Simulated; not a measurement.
Spin polarisation of the 7p4 shell in neutral livermorium. Start: [Rn] 5f14 6d10 7s2 7p(up 2, down 2); electrons of 7p are moved from spin down to spin up, other shells keep equal spins. Calculated with a radial shooting solver on a logarithmic mesh with Libxc functionals: scalar-relativistic Kohn-Sham, SCAN, spin-polarised, spherical densities, finite nucleus; meta-GGA in the generalised Kohn-Sham scheme; Fermi nuclear charge, rms radius of each element as measured or else 0.836 A^(1/3) + 0.57 fm.

| moment (Bohr magnetons) | E - E(0) (eV) | e(7p up) (eV) | e(7p down) (eV) | 7s down minus up (eV) |
|---|---|---|---|---|
| 0 | 0.000 | -5.382 | -5.382 | 0.000 |
| 0.5 | -0.021 | -5.472 | -5.315 | 0.063 |
| 1 | -0.094 | -5.687 | -5.222 | 0.167 |
| 1.5 | -0.259 | -5.894 | -5.025 | 0.353 |
| 2 | -0.533 | -6.066 | -4.718 | 0.613 |

At moment 2 the spin-polarisation energy is -0.533 eV and the 7p exchange splitting 1.348 eV, that is 0.674 eV per Bohr magneton; E = -I m^2/4 would give I = 0.533 eV.

Cost: 5 timed runs behind this took 0.38 to 0.64 s of wall time each (median 0.58 s), on one thread (processor not recorded).
